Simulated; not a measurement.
Values are calculated unless marked as measured or tabulated.
All-electron atom: Ba II in [Xe] 6s0.75 6p0.25 (fractional occupations, a model configuration). Level of theory: scalar-relativistic Kohn-Sham, LDA (Slater exchange, VWN5 correlation), spin-unpolarised, spherical densities, point nucleus (a radial shooting solver on a logarithmic mesh with Libxc functionals).

Unscreened Slater integrals over Kohn-Sham orbitals (cm^-1). Empty in this configuration: 5d.

integral,value
"F0(6p,6p)",37157
"F2(6p,6p)",20413
"F0(6p,6s)",40718
"G1(6p,6s)",25220
"F0(6p,5p)",46854
"F2(6p,5p)",11008
"G0(6p,5p)",2148.2
"G2(6p,5p)",2879.2
"F0(6p,5s)",47519
"G1(6p,5s)",3509.5
"F0(6p,5d)",43980
"F2(6p,5d)",17024
"G1(6p,5d)",11079
"G3(6p,5d)",8265.2
"F0(6s,6s)",46238
"F0(6s,5p)",57015
"G1(6s,5p)",4795.1
"F0(6s,5s)",58023
"G0(6s,5s)",2623.9
"F0(6s,5d)",52085
"G2(6s,5d)",17333
"F0(5p,5p)",103530
"F2(5p,5p)",55652
"F0(5p,5s)",111030
"G1(5p,5s)",73901
"F0(5p,5d)",77135
"F2(5p,5d)",35010
"G1(5p,5d)",39094
"G3(5p,5d)",23996
"F0(5s,5s)",120920
"F0(5s,5d)",79755
"G2(5s,5d)",23180
"F0(5d,5d)",64563
"F2(5d,5d)",33026
"F4(5d,5d)",21568

Derived for the open shells (J is the average intra-shell exchange parameter used in DFT+U). 6p: J = F2/5 = 4083 cm^-1.

Time and hardware: the run behind this needed 0.16 s of wall time on one thread (processor not recorded).
